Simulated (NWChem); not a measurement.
|  | SMILES | formula | geometry optimised at |
|---|---|---|---|
| A | [SH][Ba][SH] | BaH2S2 | PBE-D3(BJ)/def2-SVP |
| B | [Au](<-[C-]#[O+])[I] | CAuIO | PBE0/def2-SVP |
| C | [F][In]([I])[I] | InI2F | PBE0/def2-SVP |
| D | [OH2]->[Mg](<-[OH2])([Cl])[Cl] | MgH4O2Cl2 | PBE0/def2-SVP |

**Question.** Rank by dipole moment, lowest first, as NWChem gives it at PBE/def2-SVP; def2 core potentials past Kr. Flexible species stand in one conformer each, which need not be the lowest.

**Answer.** C (1.60 D), B (3.13 D), D (4.55 D), A (8.95 D)
